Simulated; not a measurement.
Reactions of CH6OSiZn, SMILES `C[SiH2][O][ZnH]`.

Gas-phase electronic energies from the program, PBE0-D4/def2-TZVP geometries. CCSD(T)/CBS is the MP2 limit (def2-TZVPP, def2-QZVPP) plus CCSD(T) − MP2 in def2-TZVPP, frozen cores. This one scheme is used for every species. DFT in def2-TZVPP. Triplets are unrestricted, without spin–orbit coupling. For Ge outer-core shells are correlated without core-valence functions, which leaves a few kJ/mol of doubt a bond. Scalar relativity is left out up to krypton. Each species was taken in one conformer, which may not be the lowest. Close contacts that the SMILES don't draw, and that count in the energies: Zn···S 2.57 Å in `N[C](=S)[ZnH]`.

```
                                                                              reaction  ωB97X-V (kJ/mol)  CCSD/CBS(def2) (kJ/mol)  CCSD(T)/CBS(def2) (kJ/mol)
                             `C[SiH2][O][ZnH]` + `BCCB` → `BC[CH2][ZnH]` + `BO[SiH2]C`               -25                      -25                         -19
               `C[SiH2][O][ZnH]` + `NC([SiH3])=S` → `N[C](=S)[ZnH]` + `C[SiH2]O[SiH3]`               -46                      -46                         -45
                                               `C[SiH2][O][ZnH]` → `[SiH3]O[CH2][ZnH]`               208                      219                         217
                              `C[SiH2][O][ZnH]` → `[CH2]` (triplet) + `[SiH3][O][ZnH]`               492                      472                         483
     `C[SiH2][O][ZnH]` + `[CH3][Al]([F])[F]` → `[SiH3][O][ZnH]` + `C[CH2][Al]([F])[F]`                64                       66                          67
                                            `C[SiH2][O][ZnH]` → `[SiH2]` + `C[O][ZnH]`               464                      461                         464
`C[SiH2][O][ZnH]` + `C[CH2][Al]([OH])[SH]` → `C[CH2][Al]([SH])[O]C` + `[SiH3][O][ZnH]`               100                      107                         108
                       `C[SiH2][O][ZnH]` + `O[SiH2]F` → `F[SiH2][O][ZnH]` + `C[SiH2]O`                -7                       -7                          -6
                                       `C[SiH2][O][ZnH]` + H₂ → `[SiH3][O][ZnH]` + CH₄               -23                      -24                         -20
     `C[SiH2][O][ZnH]` + `Cl[SiH](Cl)[GeH3]` → `C[SiH2][SiH](Cl)Cl` + `[ZnH][O][GeH3]`                92                      101                          98
```

Largest T1 diagnostic: 0.019, for `N[C](=S)[ZnH]`.

Wall times of runs on species here (2 to 15 atoms): PBE0-D4/def2-TZVPP single point (24 runs), 0.05 to 6.5 s each on 2 to 4 threads, plus one NVIDIA H100 GPU for 2 of the runs; wB97X-V/def2-TZVPP single point (24 runs), 0.15 to 15 s each on 2 to 4 threads, plus one NVIDIA H100 GPU for 2 of the runs; PBE0-D4/def2-TZVP relaxation (24 runs), 0.15 to 59 s each on 2 to 4 threads, plus one NVIDIA H100 GPU for 3 of the runs; PBE0-D4/def2-TZVP vibrational analysis (22 runs), 0.15 s to 6.1 min each on 2 to 4 threads, plus one NVIDIA H100 GPU for 2 of the runs. They ran on various AMD EPYC, Arm Neoverse and Intel Xeon processors (where recorded). Some hosts and some GPUs were shared, and the program was a development build.
